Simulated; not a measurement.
Values are calculated unless marked as measured or tabulated.
Species: the neodymium ion Nd23+. Configuration: [Ar] 3d10 4s2 4p5.5 4d1.5 (fractional occupations, a model configuration). Level of theory: scalar-relativistic Kohn-Sham, SOGGA, spin-polarised, spherical densities, finite nucleus; open shells are filled with parallel spins first (spin-orbit coupling, left out, can overturn this in heavy ions); Fermi nuclear charge, rms radius 4.9123 fm (a radial shooting solver on a logarithmic mesh with Libxc functionals).

Radial electron density D(r) = 4 pi r^2 rho(r):

```
   r/bohr * D(r) (the largest magnitude, 103, reaches the edge; | marks zero)
 0.001967 |    *
 0.002521 |      *
  0.00323 |          *
  0.00414 |              *
 0.005263 |                   *
 0.006744 |                         *
 0.008642 |                                *
  0.01099 |                                     *
  0.01408 |                                         *
  0.01804 |                                         *
  0.02293 |                                       *
  0.02939 |                                     *
  0.03766 |                                      *
  0.04826 |                                             *
  0.06135 |                                                    *
  0.07862 |                                                      *
   0.1007 |                                              *
   0.1281 |                                       *
   0.1641 |                                          *
   0.2103 |                                               *
   0.2674 |                                     *
   0.3426 |                    *
   0.4391 |             *
   0.5626 |            *
   0.7153 |      *
   0.9166 | *
    1.175 *
    1.493 *
    1.913 *
```

D(r) has 3 maxima, at r = 0.0164, 0.0720, 0.207 bohr, and minima at 0.0316, 0.135 bohr, inside which lie 1.95, 11.08 electrons.

Time and hardware: the run behind this took 0.23 s (wall time) on one thread (processor not recorded).
